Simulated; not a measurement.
Results of a calculation; reference values are marked as such.
All-electron atom: neutral flerovium in [Rn] 5f14 6d10 7s2 7p2 (a chosen configuration; the ground configuration is not known). Level of theory: scalar-relativistic Kohn-Sham, XLYP, spin-polarised, spherical densities, point nucleus; open shells are filled with parallel spins first (spin-orbit coupling, left out, can overturn this in heavy ions) (a radial shooting solver on a logarithmic mesh with Libxc functionals).

X-ray form factor f0, the Fourier transform of the density (f0(0) = 114):

sin(theta)/lambda (1/angstrom),f0 (electrons)
0.05,112.370
0.1,108.321
0.15,103.184
0.2,97.732
0.25,92.339
0.3,87.204
0.4,78.020
0.5,70.285
0.6,63.751
0.8,53.361
1,45.592
1.25,38.508
1.5,33.328
2,25.579

Timing: the calculation behind this took 0.68 s of wall time on one thread (processor not recorded).
